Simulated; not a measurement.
Values are calculated unless marked as measured or tabulated.
U IX, configuration [Hg] 6p4 (the NIST ground configuration). Code: a radial shooting solver on a logarithmic mesh with Libxc functionals. Model: Dirac Kohn-Sham, relativistic LDA (MacDonald-Vosko exchange, VWN5 correlation), spin-unpolarised, spherical densities, finite nucleus; open shells fill j = l - 1/2 first; Fermi nuclear charge, rms radius 5.8571 fm.

Normalised radial functions P(r) = r R(r) (large component), r in bohr:

r	5p3/2	5d5/2
0.001124	0.0037	0.0000
0.001745	0.0083	0.0001
0.002688	0.0179	0.0002
0.00414	0.0377	0.0008
0.006428	0.0773	0.0029
0.009901	0.1474	0.0091
0.01525	0.2546	0.0275
0.02349	0.3710	0.0762
0.03648	0.3858	0.1877
0.05618	0.1191	0.3668
0.08654	-0.3901	0.4932
0.1344	-0.4778	0.2393
0.207	0.3708	-0.4425
0.3188	0.7192	-0.6309
0.4911	-0.5958	0.3726
0.7625	-1.3652	1.2421
1.175	-0.6123	0.8207
1.809	-0.0755	0.1851
2.809	-0.0016	0.0098
4.327	0.0000	0.0001

5p3/2: eigenvalue -298.82 eV, 3 radial nodes at r = 0.0626, 0.177, 0.418 bohr, <r> = 0.769 bohr, 90 % of the charge inside 1.09 bohr. 5d5/2: eigenvalue -200.18 eV, 2 radial nodes at r = 0.159, 0.433 bohr, <r> = 0.877 bohr, 90 % of the charge inside 1.27 bohr.

Cost: the run behind this needed 0.18 s of wall time on one thread (processor not recorded).
